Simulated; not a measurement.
No3+, 99 electrons, occupied as [Hg] 5f13 6p5.75 6f0.25 (fractional occupations, a model configuration). All-electron calculation, scalar-relativistic Kohn-Sham, PBE, spin-polarised, spherical densities, point nucleus; open shells are filled with parallel spins first (spin-orbit coupling, left out, can overturn this in heavy ions). Program: a radial shooting solver on a logarithmic mesh with Libxc functionals. Some entries of the table are withheld. Estimate them.

orbital,occ.,eigenvalue (hartree),r(max) (bohr),<r^2> (bohr^2)
1s up,1,-5531.118,0.006595,0.0001914
1s down,1,-5531.117,0.006595,0.0001914
2s up,1,-1078.558,0.04071,0.002822
2s down,1,-1078.557,0.04071,0.002822
2p up,3,-855.7966,0.03613,0.002707
2p down,3,-855.7960,0.03613,0.002707
3s up,1,-281.7296,0.1163,0.01817
3s down,1,-281.7235,0.1163,0.01817
3p up,3,-221.4037,0.1221,0.02052
3p down,3,-221.3971,0.1221,0.02052
3d up,5,-177.9104,0.1004,0.01727
3d down,5,-177.9051,0.1004,0.01727
4s up,1,-76.71125,0.2580,0.08212
4s down,1,-76.70709,0.2580,0.08212
4p up,3,-57.13358,0.2815,0.09940
4p down,3,-57.13012,0.2815,0.09939
4d up,5,-40.55609,0.2840,0.1073
4d down,5,-40.55219,0.2840,0.1073
4f up,7,-24.00955,0.2421,0.1006
4f down,7,-24.00353,0.2421,0.1005
5s up,1,-18.68077,0.5227,0.3316
5s down,1,-18.66303,0.5226,0.3314
5p up,3,-12.37732,0.5885,0.4328
5p down,3,-12.35527,0.5883,0.4326
5d up,5,-6.64587,0.6543,(1)
5d down,5,-6.62077,0.6540,(2)
6s up,1,-3.55876,(3),1.575
6s down,1,-3.53328,(4),1.578
6p up,3,-2.08565,1.330,2.515
6p down,2.75,-2.06461,1.331,2.525
5f up,7,-1.43693,0.7803,1.210
5f down,6,-1.41075,0.7800,1.215
6f up,0.25,-0.37643,4.235,25.90

Answer. 
(1) 5d up <r^2> (bohr^2): 0.5802
(2) 5d down <r^2> (bohr^2): 0.5799
(3) 6s up r(max) (bohr): 1.089
(4) 6s down r(max) (bohr): 1.089

Cost: the run behind this took 0.54 s of wall time on one thread (processor not recorded).
